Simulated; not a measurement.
Values are calculated unless marked as measured or tabulated.
All-electron atom: Hg+ in [Xe] 4f14 5d9 6s2 (not the ground configuration).

Level of theory: scalar-relativistic Kohn-Sham, MS2 meta-GGA, spin-unpolarised, spherical densities, finite nucleus; meta-GGA in the generalised Kohn-Sham scheme; Fermi nuclear charge, rms radius 5.4648 fm (a radial shooting solver on a logarithmic mesh with Libxc functionals).

Energy parts (hartree):
part                       energy
total                 -19616.8820
kinetic                22009.7439
electron-nucleus      -48825.6301
Hartree                 7567.5523
exchange-correlation    -368.5482

Orbitals (lengths in bohr, moments of r in powers of bohr; <r^-3> diverges for s and p1/2):
orbital  occ.  eigenvalue (hartree)      <r>  <r^-3>
1s          2             -3057.743  0.01659       -
2s          2             -542.7132  0.06989       -
2p          6             -467.9307  0.06328   26770
3s          2             -129.3470   0.1805       -
3p          6             -107.6741   0.1821    6152
3d         10             -84.88452   0.1651   758.2
4s          2             -28.92667   0.3990       -
4p          6             -21.80664   0.4250    1487
4d         10             -13.34704   0.4487   161.2
4f         14              -4.00083   0.4825   31.69
5s          2              -4.82120   0.9020       -
5p          6              -2.91843    1.036   256.8
5d          9              -0.79175    1.432   16.42
6s          2              -0.58281    2.444       -

The highest occupied level is 6s at -15.859 eV. The electron density at the nucleus is 2.499e+06 e/bohr^3 (large components only). The density falls to 0.001 e/bohr^3 at r = 4.01 bohr. Summed over all electrons, <r^2> = 52.76 bohr^2, which gives a Langevin (diamagnetic) susceptibility term of -41.8 x 10^-6 cm^3/mol.

Run on one thread of a shared host, so times are rough (Intel(R) Xeon(R) Platinum 8488C): 0.13 s of CPU time, 0.15 s wall, 12 iterations on 2360 mesh points.
